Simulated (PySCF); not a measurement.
A side-by-side comparison of computed properties.

First species: InMe2(amdMe), C6H15InN2.
Cartesian coordinates in Å at the PBE0-D3(BJ)/def2-SVP level; atoms count from 1:
```
atom  x, y, z in Å
In1    1.295    0.007    0.846
C2     1.028   -0.007    2.994
H3    -0.043    0.053    3.234
H4     1.544    0.846    3.459
H5     1.436   -0.931    3.431
C6     3.101    0.038   -0.347
H7     2.840   -0.005   -1.414
H8     3.749   -0.818   -0.106
H9     3.673    0.959   -0.160
N10   -0.367    1.108   -0.182
C11   -0.850    2.417   -0.500
C12   -0.962   -0.009   -0.578
C13   -2.211   -0.014   -1.410
N14   -0.343   -1.119   -0.200
C15   -0.796   -2.433   -0.543
H16   -0.926    2.604   -1.589
H17   -0.156    3.170   -0.098
H18   -1.843    2.637   -0.061
H19   -1.946    0.019   -2.480
H20   -2.838    0.862   -1.195
H21   -2.803   -0.923   -1.241
H22   -0.099   -3.178   -0.134
H23   -0.844   -2.607   -1.636
H24   -1.795   -2.674   -0.130
```

Second species: [Nb(PH3)(CO)5]-, C₅H₃NbO₅P (charge -1 and singlet state).
SMILES: `[O+]#[C-]->[Nb-](<-[PH3])(<-[C-]#[O+])(<-[C-]#[O+])(<-[C-]#[O+])<-[C-]#[O+]`

Levels: PBE0/def2-SVPD for HOMO energy, LUMO energy, HOMO–LUMO gap and static isotropic polarisability; TDDFT PBE0/def2-SVPD for lowest singlet excitation; TDA PBE0/def2-SVPD for lowest triplet excitation (Tamm–Dancoff). Geometries: PBE0-D3(BJ)/def2-SVP. Each structure is a single optimised conformer of the isolated species (atoms past krypton carry core potentials, spin–orbit coupling is left out); the electronic structure was computed with PySCF and density fitting.

(1) Which has the higher T1 energy?

(2) Which has the higher static isotropic polarisability?

(3) Which of the two has the higher HOMO–LUMO gap, and by how much?

(4) Which of the two has the higher LUMO energy, and by how much?

(5) Which has the higher HOMO energy?

(6) Which has the higher S1 energy?

Results:

(1) The first: 3.91 eV against 2.24 eV, a difference of 1.67 eV.

(2) The second: 186.7 au against 128.4 au, a difference of 58.3 au.

(3) The first: 5.77 eV against 3.79 eV, a difference of 1.98 eV.

(4) The second: 2.34 eV against -0.03 eV, a difference of 2.37 eV.

(5) The second: -1.45 eV against -5.80 eV, a difference of 4.35 eV.

(6) The first: 4.81 eV against 2.60 eV, a difference of 2.21 eV.

On the first: The polarisability is 19.03 Å³ as a volume (1 au = 0.148185 Å³). The vertical singlet–triplet gap S1 − T1 is 0.90 eV (TDDFT singlet less Tamm–Dancoff triplet). Atoms past krypton carry effective core potentials; spin–orbit coupling is left out.

On the second: The vertical singlet–triplet gap S1 − T1 is 0.36 eV (TDDFT singlet less Tamm–Dancoff triplet). 9 of the 10 computed singlets lie in the visible range (750 to 380 nm, 1.65 to 3.26 eV), with an oscillator strength of 0.029 in sum. Atoms past krypton carry effective core potentials; spin–orbit coupling is left out.

Cost: of two timed runs behind this (TDDFT PBE0/def2-SVPD; inputs of 15 to 24 atoms), the shorter took 2.2 min of wall time and the longer 2.9 min, on one thread of Arm Neoverse V1. The hosts were shared with other jobs, which can slow a run.
